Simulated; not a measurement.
Coupled-cluster diagnostics for the cluster B2N2.

Geometry of the singlet (r2SCAN-D4/def2-TZVP):

```xyz
4

B    -0.254    0.397    0.413
B     0.612   -1.211   -1.334
N     0.548   -0.411   -0.301
N    -0.905    1.226    1.223
```

Correlated methods freeze 4 core orbitals. The geometry of the singlet was relaxed on an unsound state (an occupied level 0.08 eV above an empty one). Another isomer (triplet) lies 2.00 eV lower at PBE0-D4/def2-TZVP; other spin states weren't run for this one.

**Question.** Estimate the CCSD(T) correlation energy, the shares of MP2 and (T), T1 and the reference's ⟨S²⟩ for: charge 0, singlet, own geometry in def2-TZVPP; and the rough time on 4 threads of Arm Neoverse V1 on a shared host.

**Answer.** 
| state | basis | correlation (eV) | MP2 share (%) | (T) share (%) | T1 | ⟨S²⟩ (pure) | wall time | remarks |
| --- | --- | --- | --- | --- | --- | --- | --- | --- |
| charge 0, singlet, own geometry | def2-TZVPP | -15.463 | 87.0 | 6.1 | 0.051 | 0.00 (0.00) | 14 s | large T1 (0.051), restricted SCF unstable |
Customary marks for T1 are 0.02 (closed shells), 0.045 (open shells) and about 0.05 (3d metals). T1 exceeds 0.02 in 1 of 1 rows and 0.045 in 1; the higher it lies, the less the single-reference result can be trusted.
